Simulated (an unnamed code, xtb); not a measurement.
One start, two levels: [F3OSi]− (intended: bonds O1–Si2, Si2–F3, Si2–F4, Si2–F5), positions of O1 and F4 exchanged.

```xyz
5

O      0.8005     0.1360     1.3260
Si     0.0132     0.1371    -0.1051
F     -1.4587    -0.3014     0.4381
F      0.1407     1.3475    -1.0108
F      0.5043    -1.3192    -0.6483
```
Charge -1, spin multiplicity 1.

With GFN2-xTB (xtb) the first stationary point (minimum) lies 34.2 kcal/mol below the start; the intended bonds are there; point group C3v.

Q: What does PBE0/def2-TZVPD, restricted as run in the unnamed code give from the same start?

A: The same connectivity: the first stationary point (minimum) lies 37.7 kcal/mol below the start; the intended bonds are there; point group C3v.
Bonds (Å): O1–Si2 1.533, Si2–F3 1.621, Si2–F4 1.621, Si2–F5 1.621; angles (°): O1–Si2–F3 117.4, O1–Si2–F4 117.4, O1–Si2–F5 117.4, F3–Si2–F4 100.5, F3–Si2–F5 100.5, F4–Si2–F5 100.5. The drop comes from bond lengths and angles relaxing (RMSD 0.19 Å from the start). Bonds are judged by distance (1.2 times the sum of covalent radii, 1.32 for bridging hydrogen, 1.5 where pieces are held stiffly; atoms across a flat four-ring of two O, N, S or halogen bridges, and doubly bridged s-block atoms, are not joined).
